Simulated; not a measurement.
All-electron atom: B IV in 1s1 2p1 (not the ground configuration). Calculated with a radial shooting solver on a logarithmic mesh with Libxc functionals: Dirac Kohn-Sham, PBEsol, spin-unpolarised, spherical densities, point nucleus; open shells fill j = l - 1/2 first.

Normalised radial functions P(r) = r R(r) (large component), r in bohr:

r	1s1/2	2s1/2	2p1/2
0.02426	0.4728	0.1434	0.0046
0.02939	0.5583	0.1692	0.0066
0.03561	0.6556	0.1984	0.0095
0.04349	0.7696	0.2325	0.0139
0.0527	0.8904	0.2682	0.0200
0.06437	1.0256	0.3076	0.0290
0.07799	1.1607	0.3459	0.0411
0.0945	1.2948	0.3821	0.0579
0.1154	1.4245	0.4136	0.0820
0.1399	1.5282	0.4328	0.1134
0.1708	1.6003	0.4344	0.1570
0.207	1.6211	0.4105	0.2114
0.2508	1.5823	0.3538	0.2799
0.3063	1.4714	0.2527	0.3670
0.3712	1.2988	0.1114	0.4645
0.4497	1.0746	-0.0707	0.5716
0.5493	0.8119	-0.2922	0.6849
0.6656	0.5639	-0.5135	0.7828
0.8129	0.3424	-0.7198	0.8564
0.985	0.1847	-0.8574	0.8814
1.193	0.0846	-0.9026	0.8455
1.458	0.0303	-0.8360	0.7385
1.766	0.0088	-0.6791	0.5826
2.14	0.0019	-0.4767	0.4057
2.614	0.0003	-0.2760	0.2376
3.167	0.0000	-0.1332	0.1180
3.869	0.0000	-0.0483	0.0448
4.687	0.0000	-0.0136	0.0134

1s1/2: eigenvalue -272.39 eV, 0 radial nodes, <r> = 0.308 bohr, 90 % of the charge inside 0.550 bohr. 2s1/2 (empty): eigenvalue -51.061 eV, 1 radial node at r = 0.419 bohr, <r> = 1.38 bohr, 90 % of the charge inside 2.12 bohr. 2p1/2: eigenvalue -46.472 eV, 0 radial nodes, <r> = 1.23 bohr, 90 % of the charge inside 1.99 bohr.

Timing: the run behind this took 0.03 s of wall time on one thread (processor not recorded).
